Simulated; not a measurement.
Q: The nobelium ion No10+ is in [Hg] 5f12. All-electron calculation, non-relativistic Kohn-Sham, PBE, spin-polarised, spherical densities, point nucleus. Program: a radial shooting solver on a logarithmic mesh with Libxc functionals. Open shells are filled with parallel spins first. One electron is removed from 6s, 5p, 5f, 5d in turn, with full relaxation. Which removal costs least, and what does each cost?

A: 5f 175.07 eV; 6s 182.84 eV; 5d 315.31 eV; 5p 429.71 eV. The 5f electron leaves first.

Cost: 5 timed runs behind this needed 0.21 to 0.22 s of wall time each (median 0.21 s), on one thread (processor not recorded).
